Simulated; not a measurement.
Two structures of CH6ClNSi, singlet, reached by relaxing down either side of one saddle point (PBE0-D4/def2-TZVP). Energies are electronic, without zero-point energy. Computed with an electronic-structure code (basis: def2-TZVPP and def2-QZVPP); correlated methods freeze the cores. Extrapolation: Hartree–Fock as exp(−7.88 √X), correlation as X^−2.97. First:

| atom | x (Å) | y (Å) | z (Å) |
| --- | --- | --- | --- |
| Si1 | -0.7052 | 1.1758 | -0.1289 |
| N2 | 0.3801 | -0.0559 | -0.5597 |
| C3 | 0.5083 | -1.3085 | 0.1583 |
| H4 | -2.0386 | 0.5769 | 0.0999 |
| H5 | -0.6863 | 2.2002 | -1.1952 |
| Cl6 | -0.2488 | 2.1615 | 1.6388 |
| H7 | 1.2129 | 0.2086 | -1.0627 |
| H8 | 1.2419 | -1.2655 | 0.9714 |
| H9 | -0.4556 | -1.5755 | 0.5982 |
| H10 | 0.7913 | -2.1177 | -0.5200 |

Second:

```
atom    x (Å)    y (Å)    z (Å)
 Si1  -1.0517   1.4085   0.4541
  N2  -0.0801  -0.0485  -0.5357
  C3   0.2254  -1.2234   0.2939
  H4  -0.6405  -0.3109  -1.3421
  H5  -0.9374   2.2345  -0.8281
 Cl6   0.8216   2.0805   1.2988
  H7   0.7772   0.3727  -0.8848
  H8   0.8427  -0.8972   1.1298
  H9  -0.7086  -1.6233   0.6876
 H10   0.7514  -1.9929  -0.2736
```

(1) Which bonds change from the first to the second?

(2) Give the saddle point's structure and its height above each. (Judge from chemistry; the value comes from the calculation.)

The T1 diagnostic stays at or below 0.013. The restricted Hartree–Fock reference is unstable towards an unrestricted one at one or more of these structures.

Answers

(1) CH₆ClNSi ([CH3][NH][SiH2][Cl]) → CH₅N ([CH3][NH2]) + SiHCl ([SiH][Cl]) (still joined by a long Si–N bond); bonds formed: N2–H4; bonds broken: Si1–H4; bonds weakened to dative contacts: Si1–N2.

(2) Computed: 301.6 kJ/mol above the first and 169.9 kJ/mol above the second (CCSD(T) at an estimated basis limit (MP2 extrapolated from triple and quadruple zeta, plus CCSD(T) − MP2 in triple zeta)).
```
10
angstrom
Si -0.8996 1.3235 0.0733
N 0.1282 -0.0527 -0.6059
C 0.4052 -1.2019 0.2374
H -1.2535 -0.0480 -0.7036
H -0.5556 2.3789 -0.9284
Cl -0.0295 2.0055 1.8477
H 0.8214 0.0914 -1.3337
H 1.2687 -1.0260 0.8838
H -0.4615 -1.3691 0.8868
H 0.5760 -2.1018 -0.3572
```

Losses and insertions of silylenes and their heavier kin drive the gas-phase chemistry of silicon and germanium vapour deposition.

Labels in which every atom is bracketed show which atoms are joined, not bond orders.

For scale, one of the runs: CCSD(T)/def2-TZVPP, 230 basis functions, launched by `dft run in.yaml --threads 4 --pin off --events-out ev --progress --plain --max-ram 9574MiB`. Time: 21 s of wall clock on 4 CPU threads of an AMD EPYC 9R45; the host was shared. Peak host memory: 3.8 GiB.
